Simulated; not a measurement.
A set of 12 reactions (bond dissociation), with CCSD(T)/CBS values in kJ/mol:

```csv
reaction,ΔE
`[SiH3][SiH2][GeH3]` → `[SiH2][GeH3]`• + `[SiH3]`•,330.6
`[CH3][In]([Cl])[SeH]` → `[CH3][In][Cl]`• + `[SeH]`•,311.2
`CC(C)CF` → `C[CH]C`• + `[CH2]F`•,406.0
`[CH3][Al]([NH2])[SiH2]F` → `[CH3][Al][NH2]`• + `F[SiH2]`•,312.2
`[F][InH][Cl]` → F• + `[Cl][InH]`•,487.7
`CC[Se][SiH2]C` → `CC[Se]`• + `C[SiH2]`•,351.9
`N[Si@H](O)O[Si@@H](N)O` → `N[SiH]([O])O`• + `N[SiH]O`•,620.7
`O[CH2][GeH3]` → `[CH2]O`• + `[GeH3]`•,312.0
`O[SiH2]S[SiH](Cl)Cl` → `O[SiH2][S]`• + `Cl[SiH]Cl`•,399.0
`C[CH2][Al]([OH])[Cl]` → `C[CH2][Al][Cl]`• + `[OH]`•,561.7
`FC(F)(F)SC(F)(F)F` → `F[C](F)F`• + `FC(F)(F)[S]`•,327.1
`C[O][Ge]([OH])([Cl])[Cl]` → `[OH][Ge]([Cl])[Cl]`• + `C[O]`•,413.8
```

Computed with an electronic-structure code on PBE0-D4/def2-TZVP structures; ΔE is electronic, products minus reactants. CCSD(T)/CBS adds triple-zeta CCSD(T) − MP2 to the extrapolated MP2 energy (def2 sets, frozen cores). This one scheme is used for every species, atoms too. Functionals use def2-TZVPP. B3LYP here is the variant with VWN-RPA as its local correlation; programs differ in this. No spin–orbit coupling; open shells (•) take unrestricted orbitals. Spin–orbit coupling would lower the free atoms: a little for F. def2 core potentials past Kr. For Ge, In, Se outer-core shells are correlated without core-valence functions, so the limit isn't a true one: a few kJ/mol of doubt a bond, and 10 to 20 or more in all where bonds break to atoms. Scalar relativity is left out up to krypton. One conformer a species, not always the lowest.

(1) Give the mean, mean absolute and largest difference (level minus CCSD(T)/CBS, kJ/mol) for: B3LYP-D4, ωB97X-V, ωB97M-V, B2PLYP, r2SCAN, PBE0, MP2/def2-TZVPP, CCSD(T)/def2-TZVPP, HF/def2-QZVPP, MP2/def2-QZVPP, SCS-MP2/def2-QZVPP, HF/CBS(def2), MP2/CBS(def2), CCSD/CBS(def2). (An estimate is asked.)

The largest T1 diagnostic in the set is 0.019, for `C[O]`• (customary mark 0.045).

CCSD(T)/CBS is a level of theory with its own doubt, and the functionals carry their triple-zeta basis error, so these figures describe this set and don't rank the functionals.

Results:

(1) Computed: 
```csv
level,mean,mean absolute,largest
B3LYP-D4,-31.5,31.5,-56.4
ωB97X-V,-7.9,9.3,-22.9
ωB97M-V,-8.2,9.5,-28.9
B2PLYP,-26.5,26.5,-37.4
r2SCAN,-34.7,34.7,-56.6
PBE0,-32.1,32.1,-55.3
MP2/def2-TZVPP,6.3,10.8,28.8
CCSD(T)/def2-TZVPP,-13.9,13.9,-24.2
HF/def2-QZVPP,-130.5,130.5,-175.1
MP2/def2-QZVPP,14.2,16.6,34.2
SCS-MP2/def2-QZVPP,6.5,7.5,21.6
HF/CBS(def2),-130.6,130.6,-174.6
MP2/CBS(def2),20.2,21.4,38.5
CCSD/CBS(def2),-9.7,9.7,-13.8
```

Wall times of runs on species here (2 to 15 atoms): PBE0-D4/def2-TZVPP single point (35 runs), 0.41 to 12 s each on 2 to 4 threads, plus one NVIDIA H100 GPU for 5 of the runs; B97M-V/def2-TZVPP single point (29 runs), 0.96 to 28 s each on 2 to 4 threads, plus one NVIDIA H100 GPU for one of the runs; CCSD(T)/def2-QZVPP single point (7 runs), 2.7 to 53 s each on 2 threads, plus one NVIDIA H100 GPU for 2 of the runs; PBE0-D4/def2-TZVP vibrational analysis (29 runs), 2.7 s to 3.3 min each on 2 to 4 threads, plus one NVIDIA H100 GPU for one of the runs. They ran on various AMD EPYC and Arm Neoverse processors (where recorded). Some hosts and some GPUs were shared, so the times are rough. The program was a development build.
